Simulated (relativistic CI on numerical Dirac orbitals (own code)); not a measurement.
These numbers are calculated, not measured: Dirac-Coulomb-Breit CI, KLI orbitals optimised for each configuration, model QED (radiative potential, 1s self-energy scaled to tabulated hydrogen-like ionisation energies up to Z = 110 and extrapolated), unscaled Slater integrals (own radial code, finite nucleus).

Configurations in the expansion (outside the closed core [Ar] 3d10): 4s²4p², 4s²4p4d, 4s4p³, 4s²4d², 4s²4p4f, 4p⁴, 4s4p²4d, 4s²4f², 4s4p²4f, 4s²4d4f, 4p²4d², 4s4p4d², 4p²4f², 4p³4d, 4s4p4d4f, 4p³4f, 4s²4d5s, 4s4p4f², 4s²4p5s, 4s²4f5s, 4p²4d4f, 4s²4p5p, 4s4p4d5s, 4p³5s, 4s²4p5d, 4s4p²5s, 4s4p4f5s, 4s²4p5f, 4s²4p5g, 4s²5s², 4p²4d5s, 4s4p²5p, 4p²4f5s, 4s²4p6s, 4s4p²5d, 4s4p²5f. Levels of other configurations are missing.

At this charge energies of transitions that change n are usually good to better than 1 %, and those within a shell (Δn = 0) to a few per cent.

Outline of the computed level scheme of Rg LXXX. Lowest level of each configuration: 4s²4p² ³P0 at 0.00 eV; 4s4p³ ³P°2 at 1105.44 eV; 4s²4p4d ³F°2 at 1188.23 eV; 4s4p²4d ³D1 at 1398.78 eV; 4s²4p4f ³G3 at 1674.90 eV; 4s4p²4f ³F°2 at 1886.35 eV; 4p⁴ ³P2 at 2242.16 eV.

Some strong electric-dipole decays among the lowest 45 levels: 4s²4p4d ³D°1 → 4s²4p² ³P0 (5.6e+13 s⁻¹); 4s²4p4d ³P°0 → 4s²4p² ³P1 (4.0e+13 s⁻¹); 4s²4p4d ³P°1 → 4s²4p² ³P1 (3.7e+13 s⁻¹); 4s²4p4d ³F°3 → 4s²4p² ¹D2 (3.2e+13 s⁻¹); 4s²4p4d ³D°2 → 4s²4p² ¹D2 (3.1e+13 s⁻¹); 4s4p³ ¹D°2 → 4s²4p² ¹D2 (3.0e+13 s⁻¹); 4s4p³ ³S°1 → 4s²4p² ¹D2 (2.7e+13 s⁻¹); 4p⁴ ¹S0 → 4s4p³ ¹P°1 (2.2e+13 s⁻¹).

LS names give the leading component of a level, which can be under half, so a name can repeat, a term be missing and a line seem to break the LS rules.

Run time: the calculation behind this took 2.2 s on one thread (processor not recorded).
